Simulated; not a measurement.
Species: BH5S, charge 0, singlet. BH5S (SMILES B.S).
B3LYP-D3(BJ)/def2-TZVP minimum from the program:
```xyz
7

B     -1.2212    -0.6859    -0.0423
H     -1.2348    -1.2061     1.0413
H     -1.9961     0.2243    -0.1696
H     -1.0921    -1.4146    -0.9842
S      0.5157     0.3536     0.0935
H      1.4559    -0.6050    -0.0028
H      0.7226     0.7726    -1.1691
```
Charge 0, spin multiplicity 1.

Total energies in cc-pV(T+d)Z, 14 correlated electrons, 6 frozen orbitals. Open shells are spin-unrestricted; no spin-orbit coupling. Correlated methods leave the cores frozen. No relativity.

| method | program | energy (Eh) | minus CCSDT(Q) (mEh) |
|---|---|---|---|
| HF | unnamed code | -425.11788 | 382.56 |
| MP2 | unnamed code | -425.44411 | 56.33 |
| CCSD | unnamed code | -425.48524 | 15.20 |
| CCSD(T) | unnamed code | -425.49876 | 1.68 |
| CCSDT(Q) | unnamed code | -425.50044 | 0.00 |

Rough core times of the program's runs on a shared machine: CCSD(T) under 20 s, CCSDT(Q) 30 min.
